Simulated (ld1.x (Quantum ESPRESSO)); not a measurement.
Pseudopotential generation for Ca (Z = 20): ultrasoft, PBE, scalar-relativistic.

```json
{
  "Element": "Ca",
  "Generator": "ld1.x (Quantum ESPRESSO) 7.5",
  "Type": "ultrasoft",
  "Functional": "PBE",
  "Relativity": "scalar-relativistic",
  "Frozen core": "[Ar]",
  "Valence charge": "2",
  "Reference configuration": "3d1 4s1 4p0",
  "Partial waves": "4s (bound): rcut 2.65, rcutus 3.45 bohr; 4s channel at 1.1 Ry: rcut 2.65, rcutus 3.45 bohr; 4p (bound, empty): rcut 3.85, rcutus 4.05 bohr; 4p channel at 1.05 Ry: rcut 3.85, rcutus 4.05 bohr; 3d (bound): rcut 2.65, rcutus 3.30 bohr; 3d channel at 2.7 Ry: rcut 2.65, rcutus 3.30 bohr",
  "Local potential": "all-electron potential smoothed inside 3.05 bohr (lloc = -2)",
  "Core correction": "none",
  "Augmentation charge": "PSQ, radius 2.35 bohr"
}
```

All-electron outer shells of the reference configuration (PBE, scalar-relativistic, ld1.x):

| shell | level (eV) | outermost node (bohr) | outermost maximum (bohr) |
| --- | --- | --- | --- |
| 3s | -44.81 | 0.45 | 0.99 |
| 3p | -25.88 | 0.42 | 1.06 |
| 4s | -3.32 | 1.44 | 3.55 |
| 4p | -1.23 | 1.66 | 4.79 |
| 3d | -0.76 | – | 1.37 |

(1) Does this generation succeed?

Results:

(1) No. ld1.x (Quantum ESPRESSO) 7.5 stopped with "run_pseudo: Errors in PS-KS equation": the pseudo-atom solver did not find the valence states with the expected number of nodes, which is the usual sign of a ghost state. Before that it printed "Warning: n=1, l=0 expected 0 nodes, found 1".

The calculation behind this lasted 0.54 s of wall time on one thread (processor not recorded).
